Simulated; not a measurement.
The numbers below are computed, except where a source is named.
Q: Coherent X-ray form factor from a spherical all-electron density. Code: a radial shooting solver on a logarithmic mesh with Libxc functionals. Model: Dirac Kohn-Sham, BLYP, spin-unpolarised, spherical densities, point nucleus.

sin(theta)/lambda (1/angstrom),f0 (electrons)
0.05,97.803
0.1,94.643
0.15,90.353
0.2,85.573
0.25,80.693
0.3,75.957
0.4,67.445
0.5,60.417
0.6,54.660
0.8,45.805
1,39.265
1.25,33.019
1.5,27.991
2,20.403

The species is in the configuration that NIST lists as its ground one. Which atom or ion scatters so?

A: The fermium ion Fm+, [Rn] 5f12 7s1. Extrapolating in s^2 from the first two rows gives f0(0) = 98.9, near the electron count 99; among species with that count, the fall with angle is slower the higher Z, and the table is that of Z = 100; from so few rows the species is fixed only to a neighbour or two.

Timing: the calculation behind this took 0.29 s of wall time on one thread (processor not recorded).
